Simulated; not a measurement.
All-electron atom: Es39+ in [Xe] 4f4 6s2 (not the ground configuration).

Calculated with a radial shooting solver on a logarithmic mesh with Libxc functionals: Dirac Kohn-Sham, PBE, spin-unpolarised, spherical densities, point nucleus; open shells fill j = l - 1/2 first.

Energy parts (eV):
| part | energy |
|---|---|
| total | -898614.20 |
| kinetic | 1166024.73 |
| electron-nucleus | -2280308.78 |
| Hartree | 228642.43 |
| exchange-correlation | -12972.58 |

Orbitals (lengths in bohr, moments of r in powers of bohr; r(max) is where P^2 peaks; r(90%) holds 90 % of the orbital's charge):
orbital  occ.  eigenvalue (eV)  <1/r>    r(max)      <r^2>  r(90%)  small-component weight
1s1/2       2        -140630.3  141.9  0.007033  0.0002104  0.0227                1.52e-01
2s1/2       2        -28387.65  36.46   0.04316   0.003065  0.0800                3.64e-02
2p1/2       2        -27471.42  36.27   0.03013   0.002078  0.0689                3.65e-02
2p3/2       4        -21919.69  24.81   0.04004   0.003236  0.0838                2.98e-02
3s1/2       2        -8576.522  13.17    0.1223    0.01977   0.194                1.27e-02
3p1/2       2        -8167.832  13.02    0.1128    0.01764   0.186                1.26e-02
3p3/2       4        -6852.572  9.994    0.1321    0.02352   0.213                1.07e-02
3d3/2       4        -6237.674  9.878    0.1010    0.01747   0.190                1.06e-02
3d5/2       6        -5983.466  9.322    0.1060    0.01900   0.197                1.01e-02
4s1/2       2        -3367.545  5.894    0.2661    0.08458   0.390                5.15e-03
4p1/2       2        -3182.074  5.783    0.2610    0.08285   0.389                5.05e-03
4p3/2       4        -2787.045  4.743    0.2945     0.1040   0.434                4.36e-03
4d3/2       4        -2505.432  4.602    0.2790    0.09808   0.429                4.17e-03
4d5/2       6        -2431.162  4.407    0.2879     0.1040   0.441                4.01e-03
4f5/2       4        -2081.014  4.215    0.2342    0.08627   0.413                3.70e-03
4f7/2       0        -2058.570  4.143    0.2378    0.08863   0.418                3.63e-03
5s1/2       2        -1679.425  3.051    0.5040     0.2811   0.699                2.34e-03
5p1/2       2        -1593.854  2.977    0.5075     0.2872   0.709                2.27e-03
5p3/2       4        -1450.529  2.570    0.5591     0.3435   0.773                2.02e-03
5d3/2       0        -1320.278  2.466    0.5637     0.3546   0.792                1.90e-03
5d5/2       0        -1293.137  2.390    0.5771     0.3702   0.808                1.85e-03
6s1/2       2        -1005.047  1.839    0.8485     0.7377    1.12                1.28e-03
6p1/2       0        -961.7097  1.797    0.8634     0.7645    1.14                1.25e-03
6p3/2       0        -894.9929  1.604    0.9327     0.8814    1.22                1.15e-03

The highest occupied level is 6s1/2 at -1005.0 eV. The configuration is held as typed, so some empty levels lie below it. The density falls to 0.001 e/bohr^3 at r = 1.57 bohr. Summed over all electrons, <r^2> = 6.475 bohr^2, which gives a Langevin (diamagnetic) susceptibility term of -5.13 x 10^-6 cm^3/mol.

Run time: the run behind this took 0.15 s (wall time) on one thread (processor not recorded).
